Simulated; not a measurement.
Reactions of FGe2H5O, SMILES `[OH][GeH2][GeH2][F]`.

Calculated with an electronic-structure code (gas phase, PBE0-D4/def2-TZVP geometries, no zero-point term in ΔE). CBS: MP2 limit from def2 TZ/QZ plus the TZ coupled-cluster correction, frozen cores. This one scheme is used for every species. def2 core potentials past Kr. For Br, Ge, Te outer-core shells are correlated without core-valence functions, which leaves a few kJ/mol of doubt a bond. Scalar relativity is left out up to krypton. Each species was taken in one conformer, which may not be the lowest.

```csv
reaction,MP2/CBS(def2) (eV),CCSD(T)/CBS(def2) (eV)
`[OH][GeH2][GeH2][F]` + `N=C[SiH3]` → `[F][GeH2]/[N]=C/[SiH3]` + `[OH][GeH3]`,-0.01,0.05
`[OH][GeH2][GeH2][F]` + H₂O → `[OH][GeH2][GeH2][OH]` + H–F,0.31,0.33
`[OH][GeH2][GeH2][F]` + `N[SiH](O)Cl` → `[OH][GeH2][NH][SiH](O)Cl` + `[F][GeH3]`,-0.23,-0.19
`[OH][GeH2][GeH2][F]` + HBr → `[OH][GeH2][Br]` + `[F][GeH3]`,-0.79,-0.72
`[OH][GeH2][GeH2][F]` + `[AlH3]` → `[F][GeH2][AlH2]` + `[OH][GeH3]`,0.01,-0.02
`[OH][GeH2][GeH2][F]` + `[NH2][GeH3]` → `[F][GeH2][NH][GeH3]` + `[OH][GeH3]`,-0.21,-0.17
`[OH][GeH2][GeH2][F]` + CH₃NH₂ → `C[NH][GeH2][OH]` + `[F][GeH3]`,-0.05,0.00
`[OH][GeH2][GeH2][F]` → `[F][GeH2][O][GeH3]`,-0.41,-0.38
`[OH][GeH2][GeH2][F]` + `[CH3][Zn][TeH]` → `[CH3][Zn][Te][GeH2][F]` + `[OH][GeH3]`,-0.80,-0.72
`[OH][GeH2][GeH2][F]` → `[F][GeH]` + `[OH][GeH3]`,1.51,1.40
```

Largest T1 diagnostic: 0.014, for `[F][GeH]`.

Wall-clock times of runs on species here (2 to 12 atoms): PBE0-D4/def2-TZVP relaxation (22 runs), 0.76 to 77 s each on 2 to 4 threads, plus one NVIDIA H100 GPU for 3 of the runs; PBE0-D4/def2-TZVP vibrational analysis (17 runs), 0.8 s to 2.2 min each on 2 to 4 threads, plus one NVIDIA H100 GPU for 2 of the runs. They ran on various AMD EPYC, Arm Neoverse and Intel Xeon processors (where recorded). Some hosts and some GPUs were shared, and the program was a development build.
